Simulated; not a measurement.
MoCNOF5⁻, that is Mo(NCO)F5 with one electron more. Charge -1, multiplicity 2. Geometry PBE-D4/def2-SVP, that of the neutral singlet; atoms count from 1.

```xyz
9

Mo    0.234    0.588   -0.532
N    -0.310   -0.785    0.716
C    -0.659   -1.657    1.503
O    -0.992   -2.492    2.258
F     0.754    1.902   -1.730
F    -1.089    1.724    0.090
F     1.576   -0.501   -1.197
F    -0.932   -0.069   -1.812
F     1.418    1.291    0.704
```

In the def2 sets Mo takes a core potential; there is no spin–orbit coupling.

(1) Estimate the Mulliken populations from the PBE0/def2-TZVPD orbitals of the program.

(2) Where does the spin sit?

(3) And the Mayer bond orders between heavy atoms (over 0.3)?

Results:

(1) 
```tsv
atom	charge (e)	spin (α − β)	d electrons
Mo1	2.89	0.93	2.91
N2	-0.41	-0.07	–
C3	0.19	0.06	–
O4	-0.43	0.04	–
F5	-0.64	0.02	–
F6	-0.65	0.01	–
F7	-0.65	0.01	–
F8	-0.65	0.01	–
F9	-0.65	0.01	–
```
Mulliken values depend strongly on the basis. With diffuse functions, as here, like atoms can get unlike values, and bond orders can come out too low or too high.

(2) Summed by element: Mo 0.93, N -0.07, C 0.06, O 0.04, F 0.04, of 1 unpaired in all. Largest on single atoms: Mo1 0.93, N2 -0.07, C3 0.06.

(3) Mo1–N2 0.67 (1.93 Å); Mo1–F5 0.48 (1.85 Å); Mo1–F6 0.51 (1.85 Å); Mo1–F7 0.51 (1.85 Å); Mo1–F8 0.51 (1.85 Å); Mo1–F9 0.51 (1.85 Å); N2–C3 2.07 (1.22 Å); C3–O4 1.67 (1.17 Å).
